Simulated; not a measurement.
Task: Excited configurations of Bh II: one electron is placed in a higher orbital outside [Rn] 5f14 6d4 7s1. The ground configuration is [Rn] 5f14 6d4 7s2. All-electron calculation, non-relativistic Kohn-Sham, BLYP, spin-polarised, spherical densities, point nucleus; open shells are filled with parallel spins first (spin-orbit coupling, left out, can overturn this in heavy ions); relativity is left out, which matters for an element this heavy. Program: a radial shooting solver on a logarithmic mesh with Libxc functionals. Excitation = E - E(ground); binding = E(ion) - E, where the ion is the core of charge +2; n* = 2/sqrt(2 binding) in atomic units, and the quantum defect is n - n*.

outer orbital  excitation (eV)  binding (eV)     n*  quantum defect  eigenvalue (eV)  <r> (bohr)
6f                       9.894         3.831  3.769           2.231           -2.450       7.201
7p                       2.995        10.730  2.252           4.748           -8.029       3.876
7d                       8.065         5.659  3.101           3.899           -4.029       6.011

Estimate the row for 7f.

Result: excitation (eV) 10.996; binding (eV) 2.729; n* 4.466; quantum defect 2.534; eigenvalue (eV) -1.976; <r> (bohr) 12.46. The Delta-SCF ionisation energy is 13.724 eV (NIST Atomic Spectra Database: 17.5 eV, semi-empirical). Self-interaction in the functional shifts the binding energies and quantum defects, so they are the method's values and not measured ones. Relativity is left out here, which matters for elements this heavy. Open shells are spherical and high-spin; term and fine-structure splittings are not resolved.

Timing: 6 timed runs behind this took 0.29 to 0.54 s of wall time each (median 0.31 s), on one thread (processor not recorded).
